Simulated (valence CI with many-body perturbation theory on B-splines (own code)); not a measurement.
# Ds XXXIX: magnetic and hyperfine properties of the levels

Computed by relativistic CI+MBPT: four valence electrons over a frozen Dirac-Fock core [Xe] 4f14, a basis of 7 s, 7 p, 8 d, 6 f, 4 g, 1 h functions for each j, with the one-electron correlation potential Σ1 (screened to all orders), the two-electron term Σ2, the three-electron term Σ3, Breit, model QED; selected single and double excitations, second order for the rest, scaled by the run's own slope (own B-spline code, finite nucleus).

The last digits are not significant, and no measured levels were compared; by estimate large intervals hold to a few tenths of a per cent, small ones and those within an open d or f shell to about a per cent. Excitations out of the core, of the other parity, are not computed and may begin above about 126 eV (a cautious bound); beyond it only levels of the ground parity were kept, without lifetimes.

A/g_I is the dipole constant over the nuclear g factor μ/I (μ in nuclear magnetons, uniformly magnetised nucleus), B/Q the quadrupole constant per barn. Both hold the static response of the core; the bare values leave it out. Large factors of s and p1/2 electrons are usually good to 5 to 10 %; those of open d and f shells near neutrality can be off by tens of per cent, and small factors of p3/2, d and f electrons come from cancelling terms and can be off by a factor of two or in sign, in half-filled shells by more. B is blank for J = 1/2, where it vanishes, and for nearly pure S terms. Energies count from the lowest level. Levels with J = 0 are left out.

Levels are named by their leading jj configuration (3d3/2^4 stands for four electrons in 3d with j = 3/2), which in mixed levels can hold well under half, so a name can repeat and another be missing. Letters in brackets count levels of one name in rising energy.

| Level | E (cm⁻¹) | g | A/g_I (MHz) | A/g_I bare | B/Q (MHz/b) | B/Q bare |
| --- | --- | --- | --- | --- | --- | --- |
| (5d3/2^3 5d5/2) J=1 | 264340 | 1.497 | -9190 | -4370 | 5890 | 5160 |
| (5d3/2^3 5d5/2) J=4 | 297660 | 1.057 | 18700 | 20700 | -2160 | -3240 |
| (5d3/2^3 5d5/2) J=2 | 304630 | 1.180 | 11100 | 13900 | 27200 | 25000 |
| (5d3/2^3 5d5/2) J=3 | 312110 | 1.099 | 16300 | 18700 | 20900 | 18800 |
| (5d3/2^2 5d5/2^2) J=2 [a] | 550470 | 1.340 | -828 | 2500 | 12400 | 11400 |
| (5d3/2^2 5d5/2^2) J=4 [a] | 561600 | 1.139 | 13700 | 16200 | -12300 | -12000 |
| (5d3/2^2 5d5/2^2) J=3 [a] | 564170 | 1.198 | 9410 | 12200 | 3970 | 3520 |
| (5d3/2^2 5d5/2^2) J=5 | 576090 | 1.087 | 16400 | 18400 | 18200 | 16300 |
| (5d3/2^2 5d5/2^2) J=6 | 586150 | 1.069 | 17800 | 19800 | 23500 | 20900 |
| (5d3/2^2 5d5/2^2) J=1 | 586740 | 1.038 | 20800 | 23000 | 4420 | 3870 |
| (5d3/2^2 5d5/2^2) J=3 [b] | 593770 | 1.049 | 19800 | 21800 | 3600 | 3250 |
| (5d3/2^2 5d5/2^2) J=4 [b] | 598630 | 1.036 | 19600 | 21300 | -2960 | -2260 |
| (5d3/2^2 5d5/2^2) J=2 [b] | 600930 | 1.070 | 17700 | 19700 | 12700 | 11600 |
| (5d3/2^2 5d5/2^2) J=2 [c] | 632330 | 0.966 | 25000 | 26500 | -4860 | -4720 |
| (5d3/2^2 5d5/2^2) J=4 [c] | 644340 | 1.175 | 11300 | 14100 | 35900 | 32700 |
| (5d3/2^2 5d5/2^2) J=2 [d] | 676260 | 1.086 | 17400 | 19700 | -16600 | -14900 |
| (5d3/2 5d5/2^3) J=4 [a] | 849200 | 1.185 | 10000 | 12600 | -24900 | -23200 |
| (5d3/2 5d5/2^3) J=3 [a] | 850990 | 1.235 | 5920 | 8580 | 4550 | 4650 |
| (5d3/2 5d5/2^3) J=1 [a] | 863400 | 1.063 | 15600 | 16700 | 7570 | 6480 |
| (5d3/2 5d5/2^3) J=5 | 870230 | 1.139 | 13300 | 15800 | -15500 | -14400 |
| (5d3/2 5d5/2^3) J=6 | 873250 | 1.090 | 16100 | 18100 | 31400 | 29300 |
| (5d3/2 5d5/2^3) J=2 [a] | 887710 | 1.057 | 19000 | 21100 | 16500 | 14400 |
| (5d3/2 5d5/2^3) J=3 [b] | 893370 | 1.088 | 16400 | 18500 | 5640 | 5960 |
| (5d3/2 5d5/2^3) J=1 [b] | 926950 | 1.388 | -1350 | 3120 | -15600 | -13900 |
| (5d3/2 5d5/2^3) J=3 [c] | 929060 | 1.060 | 18200 | 20100 | 29400 | 26400 |
| (5d3/2 5d5/2^3) J=4 [b] | 931850 | 1.055 | 18400 | 20300 | 30100 | 28000 |
| (5d3/2 5d5/2^3) J=2 [b] | 937950 | 1.122 | 14500 | 16800 | -39900 | -36300 |
| (5d5/2^4) J=4 | 1163500 | 1.176 | 10200 | 12600 | -24400 | -21800 |
| (5d5/2^4) J=2 | 1184900 | 1.149 | 11000 | 12900 | 18100 | 16200 |

The run behind this took 97 s of wall time on one thread of Intel Xeon at 2.3 GHz. The host was shared with other jobs, which can slow a run.
